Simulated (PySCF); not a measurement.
**C2H15AlOSi4**

The system: C2H15AlOSi4, a molecule; neutral, singlet. The structure, one conformer, was relaxed in the gas phase by PBE0-D3(BJ)/def2-SVP. No frequency run checks that it is a minimum.

SMILES: [CH3][Al]([CH3])[O][Si]([SiH3])([SiH3])[SiH3]

Coordinates in Å:
```
Si1     1.039   -2.777    0.376
Si2     0.925   -0.610   -0.531
Si3     2.974    0.469   -0.130
Si4     0.626   -0.791   -2.855
O5     -0.317    0.243    0.149
Al6    -1.612    1.081    0.893
C7     -2.155    2.756    0.061
C8     -2.380    0.259    2.484
H9     -0.238   -3.522    0.140
H10     2.158   -3.537   -0.266
H11     1.286   -2.725    1.852
H12     3.260    0.543    1.339
H13     2.953    1.865   -0.672
H14     4.083   -0.285   -0.793
H15     0.622    0.559   -3.503
H16    -0.672   -1.467   -3.172
H17     1.739   -1.599   -3.446
H18    -1.317    3.474    0.049
H19    -3.004    3.240    0.569
H20    -2.440    2.596   -0.993
H21    -2.734   -0.763    2.266
H22    -1.619    0.161    3.276
H23    -3.226    0.827    2.901
```

Shieldings: GIAO PBE0/pcSseg-1. Shifts are against computed references at the same level: C TMS (σ 184.4 ppm), H TMS (σ 31.27 ppm), Si TMS (σ 352.0 ppm). Core levels by delta-SCF with SCAN, pcX-2 on the ionised atom and pcseg-1 elsewhere, spin-free X2C (2p3/2 is the spin-free 2p value less a third of a first-order spin-orbit splitting); from the vacuum level, for chosen atoms.

Give the shieldings and core levels atom by atom.


```csv
atoms,bonded to,σ (ppm),δ (ppm),core level (eV)
Si1,1 Si + 3 H,455.9,-103.9,2p3/2 106.10
Si2,1 O + 3 Si,365.5,-13.5,2p3/2 106.25
Si3,1 Si + 3 H,455.0,-103.0,2p3/2 106.12
Si4,1 Si + 3 H,455.3,-103.4,2p3/2 106.11
O5,1 Al + 1 Si,288.8,-,1s 536.74
Al6,2 C + 1 O,349.5,-,-
C7,1 Al + 3 H,194.9,-10.5,-
C8,1 Al + 3 H,194.8,-10.4,-
H9 H10 H11,1 Si,27.62,3.65,-
H12 H13 H14,1 Si,27.66,3.61,-
H15 H16 H17,1 Si,27.64,3.63,-
H18 H19 H20,1 C,31.70,-0.43,-
H21 H22 H23,1 C,31.70,-0.43,-
```

Values are those of this one static structure, with the three H of a rotating XH3 group averaged; atoms that internal rotation interchanges would show their mean in an NMR spectrum.

By CAM-B3LYP/def2-SVPD (TDDFT singlets, Tamm-Dancoff triplets, ionisation by delta-SCF), where does absorption start, and what does vertical ionisation take?

The first singlet with intensity lies at 5.58 eV (f 0.008); what lies below it is dark. The lowest singlet lies at 5.49 eV (f 0.001), the strongest of the first 6 at 6.47 eV (f 0.062), the lowest triplet at 4.99 eV; vertical ionisation takes 8.91 eV.

The 3 runs behind this took 13 min in all, one thread each of Arm Neoverse V1 on a shared host, launched as `OMP_NUM_THREADS=1 python cluster_run.py task.json out`.
